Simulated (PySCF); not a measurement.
## Spinor energies of At⁵⁰⁺ (astatine, charge +50)

Start: [Ar] 3d10 4s2 4p5; 4p1/2 filled at m_j = +1/2; 4p3/2 filled at m_j = -3/2, -1/2, +1/2, +3/2. Calculated with PySCF 2.14 in an even-tempered Gaussian basis (16 s from 7.4 bohr⁻², ratio 2.8; 14 p from 9.6 bohr⁻², ratio 2.8; 8 d from 17 bohr⁻², ratio 2.8; 4 f from 44 bohr⁻², ratio 3): generalised Hartree-Fock with the X2C-1e Hamiltonian and a Gaussian nucleus; one run each with spin-orbit coupling (SO) screened by Boettger's factors, then bare. This is a chosen level, not necessarily the ground level.

| spinor shell | electrons | ε, screened SO (eV) | ε, bare SO (eV) | weight of nominal j (bare SO) | rms radius, bare SO (bohr) |
| --- | --- | --- | --- | --- | --- |
| 1s1/2 | 2 | -98918.6 | -98916.0 | 1.000 | 0.0172 |
| 2s1/2 | 2 | -20264.9 | -20264.0 | 1.000 | 0.0694 |
| 2p1/2 | 2 | -19569.6 | -19627.7 | 1.000 | 0.0583 |
| 2p3/2 | 4 | -16961.9 | -16945.6 | 1.000 | 0.0672 |
| 3s1/2 | 2 | -6912.0 | -6911.8 | 1.000 | 0.175 |
| 3p1/2 | 2 | -6604.6 | -6618.1 | 1.000 | 0.166 |
| 3p3/2 | 4 | -5987.9 | -5984.0 | 1.000 | 0.183 |
| 3d3/2 | 4 | -5508.5 | -5519.4 | 1.000 | 0.158 |
| 3d5/2 | 6 | -5378.9 | -5372.2 | 1.000 | 0.163 |
| 4s1/2 | 2 | -3230.2 | -3230.1 | 1.000 | 0.367 |
| 4p1/2 | 1 | -3106.0 | -3110.3 | 1.000 | 0.358 |
| 4p3/2 | 4 | -2901.6 | -2900.4 | 1.000 | 0.381 |

```
   quantity   screened SO       bare SO
E (hartree)  -21060.38426  -21063.03472
        M_J           1/2           1/2
       ⟨J²⟩         0.751         0.751
       ⟨L²⟩         2.120         2.128
       ⟨S²⟩         0.868         0.876
```

Each row is a mean over spinors that exchange with the open shell spreads, by up to 8.702 eV (3p1/2).

Breit and QED terms are absent; they matter most for the inner s and p1/2 levels.

Densities and radii are taken from the X2C orbitals without a picture-change correction, which distorts them close to the nucleus.
